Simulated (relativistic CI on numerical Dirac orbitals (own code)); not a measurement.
# No45+: q coefficients and field-shift factors

Calculated at this level of theory: Dirac-Coulomb-Breit CI, orbitals from a KLI potential per configuration, derivatives by finite differences, unscaled Slater integrals, QED left out (own radial code, finite nucleus).

Configurations in the expansion (outside the closed core [Ar] 3d10): 4s2 4p6 4d10 4f11, 4s2 4p6 4d9 4f12, 4s2 4p6 4d10 4f10 5s, 4s2 4p6 4d8 4f13, 4s2 4p6 4d10 4f9 5s2, 4s2 4p5 4d10 4f12, 4s2 4p4 4d10 4f13, 4s 4p6 4d10 4f12. Levels of other configurations are missing.

With x = (α/α₀)² − 1 an excitation energy changes as ω = ω₀ + qx; K = 2q/ω₀ is the relative enhancement. Terms are leading LS components, so labels can repeat. The field-shift factor is F = δν/δ⟨r²⟩ for the transition from the lowest level.

Lowest level 4s2 4p6 4d10 4f11 4I°_15/2.

```tsv
Level	ω₀ (cm⁻¹)	q (cm⁻¹)	K	F (GHz/fm²)
4s2 4p6 4d10 4f11 2G°_9/2	41273	-1991	-0.0965	1.22
4s2 4p6 4d10 4f11 2H°_11/2	58333	2093	0.0718	2.66
4s2 4p6 4d10 4f11 2P°_3/2	67427	-187.9	-0.00557	2.6
4s2 4p6 4d10 4f11 2D°_5/2	119300	7139	0.12	5.92
4s2 4p6 4d10 4f11 2F°_7/2	146989	12790	0.174	8.22
4s2 4p6 4d10 4f11 4I°_13/2	168551	167100	1.98	33.9
4s2 4p6 4d10 4f11 2H°_9/2	207478	168300	1.62	35.6
4s2 4p6 4d10 4f11 4G°_11/2	218571	166600	1.52	35.9
4s2 4p6 4d10 4f11 4F°_7/2	222272	167100	1.5	36
4s2 4p6 4d10 4f11 4S°_3/2	228579	169400	1.48	36.5
4s2 4p6 4d10 4f11 2K°_15/2	230601	158200	1.37	35.2
4s2 4p6 4d10 4f11 4G°_9/2	247951	170100	1.37	37.5
4s2 4p6 4d10 4f11 2D°_5/2	255168	163700	1.28	36.8
4s2 4p6 4d10 4f11 2P°_1/2	266519	168800	1.27	38
4s2 4p6 4d10 4f11 2I°_13/2	273812	164600	1.2	38
4s2 4p6 4d10 4f11 2I°_11/2	281893	160700	1.14	37.6
4s2 4p6 4d10 4f11 4D°_3/2	288909	170900	1.18	39.4
4s2 4p6 4d10 4f11 2L°_17/2	289979	158000	1.09	37.8
4s2 4p6 4d10 4f11 4D°_7/2	293273	174500	1.19	40.1
4s2 4p6 4d10 4f11 4G°_5/2	293816	173200	1.18	40
4s2 4p6 4d10 4f11 2H°_9/2	333144	174100	1.05	41.9
4s2 4p6 4d10 4f11 4I°_11/2	360077	329800	1.83	68
4s2 4p6 4d10 4f11 2G°_7/2	376171	184600	0.981	45.3
```

At this charge energies of transitions that change n are usually good to better than 1 %, and those within a shell (Δn = 0) to a few per cent.
